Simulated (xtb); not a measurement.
C2H8N2Si2, SMILES C1[Si@@H](N)[C@H]([SiH3])N=1. All values are semi-empirical tight-binding results from xtb (GFN2-xTB unless named), good for trends rather than for accurate numbers. Geometry optimised at GFN2-xTB. The structure was generated by enumeration; whether it is a known compound was not checked. Other conformers were not sampled.

orbital gap: 2.73 eV
dipole moment: 3.33 D
zero-point energy: 58.8 kcal/mol
G − E(el) at 298.15 K (modified RRHO): 37.8 kcal/mol
static polarisability (D4 model): 93.4 bohr³
solvation energy, GFN2-xTB/ALPB(water): -4.7 kcal/mol
solvation energy, GFN2-xTB/ALPB(hexane): -4.3 kcal/mol
